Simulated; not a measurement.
Computed with an electronic-structure code on PBE0-D4/def2-TZVP structures; ΔE is electronic, products minus reactants. CBS: MP2 limit from def2 TZ/QZ plus the TZ coupled-cluster correction, frozen cores. This one scheme is used for every species. DFT in def2-TZVPP. B3LYP here is the variant with VWN-RPA as its local correlation; programs differ in this. Elements past krypton have def2 core potentials. For Sb outer-core shells are correlated without core-valence functions, which leaves a few kJ/mol of doubt a bond. Each species was taken in one conformer, which may not be the lowest.

Reaction (cleavage of the Sb–Si bond): `C[SiH](O)[SbH2]` + `CCN` → `CC[NH][SbH2]` + `C[SiH2]O`

| level | ΔE (kJ/mol) |
| --- | --- |
| PBE-D4 | 56.7 |
| B3LYP-D4 | 47.3 |
| r2SCAN | 51.2 |
| MP2/def2-TZVPP | 43.6 |
| CCSD(T)/def2-TZVPP | 44.1 |
| HF/def2-QZVPP | 39.9 |
| SCS-MP2/def2-QZVPP | 38.9 |
| MP2/CBS(def2) | 46.4 |

Question: What does CCSD(T)/CBS give? (Estimate.)

Answer: The calculation gave: +46.9 kJ/mol. The listed levels differ from it by 9.8, 0.4, 4.3, -3.3, -2.8, -7.0, -8.0, -0.5 kJ/mol.

Largest T1 diagnostic among the species: 0.013.

CCSD(T)/CBS has its own doubt, a few kJ/mol and more with outer-core shells, so smaller differences from it don't rank the levels.

Wall-clock times of runs on species here (9 to 12 atoms): PBE-D4/def2-TZVPP single point (4 runs), 1.2 to 4.2 s each; CCSD(T)/def2-TZVPP single point (4 runs), 19 s to 4.7 min each. They ran on 2 to 4 threads of Arm Neoverse V1 (where recorded). Some hosts were shared with other jobs. The program was a development build.
